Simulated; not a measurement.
Si4+, 10 electrons, occupied as [Ne].

Method: non-relativistic Kohn-Sham, PBE, spin-polarised, spherical densities, point nucleus; computed with a radial shooting solver on a logarithmic mesh with Libxc functionals.

Energy parts (eV):
| part | energy |
|---|---|
| total | -7766.894 |
| kinetic | 7757.227 |
| electron-nucleus | -17969.189 |
| Hartree | 2973.648 |
| exchange-correlation | -528.580 |

Orbitals (lengths in bohr, moments of r in powers of bohr):
orbital,occ.,eigenvalue (eV),<r>,<1/r>
1s,2,-1836.235,0.1116,13.57
2s,2,-191.6497,0.5661,2.582
2p,6,-148.5209,0.5317,2.477

The highest occupied level is 2p at -148.52 eV. The density falls to 0.001 e/bohr^3 at r = 1.79 bohr.

Timing: the run behind this needed 0.09 s of wall time on one thread (processor not recorded).
